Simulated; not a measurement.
Th3+, 87 electrons, occupied as [Rn] 5f1 (the NIST ground configuration).

Calculated with a radial shooting solver on a logarithmic mesh with Libxc functionals: Dirac Kohn-Sham, BLYP, spin-unpolarised, spherical densities, finite nucleus; open shells fill j = l - 1/2 first; Fermi nuclear charge, rms radius 5.7848 fm.

Energy parts (Ry):
part                        energy
total                  -53044.1373
kinetic                 64145.9620
electron-nucleus      -136009.9232
Hartree                 19740.2408
exchange-correlation     -920.4169

Orbitals (lengths in bohr, moments of r in powers of bohr; <r^-3> diverges for s and p1/2; r(90%) holds 90 % of the orbital's charge):
| orbital | occ. | eigenvalue (Ry) | r(90%) | <r^4> | <1/r> | <r^-3> | small-component weight |
|---|---|---|---|---|---|---|---|
| 1s1/2 | 2 | -8062.167 | 0.0261 | 2.205e-07 | 117.8 | - | 1.21e-01 |
| 2s1/2 | 2 | -1494.582 | 0.0924 | 0.00003024 | 29.66 | - | 2.84e-02 |
| 2p1/2 | 2 | -1441.587 | 0.0801 | 0.00001738 | 29.64 | - | 2.85e-02 |
| 2p3/2 | 4 | -1189.231 | 0.0933 | 0.00003170 | 22.22 | 32630 | 2.43e-02 |
| 3s1/2 | 2 | -375.4434 | 0.225 | 0.001078 | 10.82 | - | 9.71e-03 |
| 3p1/2 | 2 | -351.0576 | 0.216 | 0.0009162 | 10.73 | - | 9.67e-03 |
| 3p3/2 | 4 | -293.2633 | 0.241 | 0.001421 | 8.776 | 8015 | 8.44e-03 |
| 3d3/2 | 4 | -253.8076 | 0.216 | 0.0009053 | 8.679 | 1423 | 8.33e-03 |
| 3d5/2 | 6 | -241.9438 | 0.223 | 0.001028 | 8.275 | 1109 | 8.02e-03 |
| 4s1/2 | 2 | -95.29566 | 0.475 | 0.02219 | 4.631 | - | 3.49e-03 |
| 4p1/2 | 2 | -84.32820 | 0.479 | 0.02271 | 4.524 | - | 3.39e-03 |
| 4p3/2 | 4 | -69.43297 | 0.530 | 0.03399 | 3.850 | 2086 | 2.91e-03 |
| 4d3/2 | 4 | -51.73168 | 0.540 | 0.03628 | 3.667 | 345.2 | 2.71e-03 |
| 4d5/2 | 6 | -48.97612 | 0.556 | 0.04063 | 3.526 | 262.0 | 2.59e-03 |
| 4f5/2 | 6 | -25.75359 | 0.572 | 0.04573 | 3.248 | 63.48 | 2.25e-03 |
| 4f7/2 | 8 | -25.05125 | 0.580 | 0.04835 | 3.195 | 59.57 | 2.20e-03 |
| 5s1/2 | 2 | -21.96596 | 0.987 | 0.4187 | 2.035 | - | 1.09e-03 |
| 5p1/2 | 2 | -17.78248 | 1.04 | 0.5111 | 1.923 | - | 9.99e-04 |
| 5p3/2 | 4 | -14.37180 | 1.15 | 0.7742 | 1.676 | 475.4 | 8.39e-04 |
| 5d3/2 | 4 | -8.23742 | 1.34 | 1.390 | 1.448 | 63.62 | 6.52e-04 |
| 5d5/2 | 6 | -7.73857 | 1.38 | 1.577 | 1.396 | 47.62 | 6.17e-04 |
| 5f5/2 | 1 | -1.66315 | 2.55 | 18.81 | 0.8422 | 4.449 | 2.44e-04 |
| 5f7/2 | 0 | -1.61694 | 2.62 | 20.75 | 0.8220 | 4.067 | 2.33e-04 |
| 6s1/2 | 2 | -4.74321 | 2.19 | 10.15 | 0.8570 | - | 2.62e-04 |
| 6p1/2 | 2 | -3.54918 | 2.47 | 16.23 | 0.7599 | - | 2.10e-04 |
| 6p3/2 | 4 | -2.98039 | 2.78 | 25.77 | 0.6638 | 77.45 | 1.68e-04 |
| 6d3/2 | 0 | -1.60315 | 3.88 | 95.16 | 0.4769 | 6.605 | 8.83e-05 |
| 6d5/2 | 0 | -1.55171 | 3.99 | 106.8 | 0.4613 | 4.933 | 8.33e-05 |
| 7s1/2 | 0 | -1.55132 | 4.79 | 232.3 | 0.3724 | - | 6.08e-05 |
| 7p1/2 | 0 | -1.23976 | 5.47 | 392.9 | 0.3274 | - | 4.90e-05 |
| 7p3/2 | 0 | -1.12157 | 5.95 | 550.0 | 0.3006 | 17.07 | 4.34e-05 |

The highest occupied level is 5f5/2 at -22.628 eV. The density falls to 0.001 e/bohr^3 at r = 3.70 bohr. Summed over all electrons, <r^2> = 52.45 bohr^2, which gives a Langevin (diamagnetic) susceptibility term of -41.5 x 10^-6 cm^3/mol. The electron density at the nucleus is 5.218e+06 e/bohr^3. For comparison, the ionisation energy in NIST's Atomic Spectra Database is 28.65 eV (measured). In exact Kohn-Sham theory the highest level is minus the ionisation energy, but local and semilocal functionals leave it too shallow, through self-interaction and a potential that decays too fast; potentials with the right tail come closer.

Run on one thread of a shared host, so times are rough (Arm Neoverse N1): 0.28 s of CPU time, 0.28 s wall, 15 iterations on 2297 mesh points.

Beside tabulated values, note that spin-unpolarised runs miss the spin-polarisation part of the exchange energy of open shells.
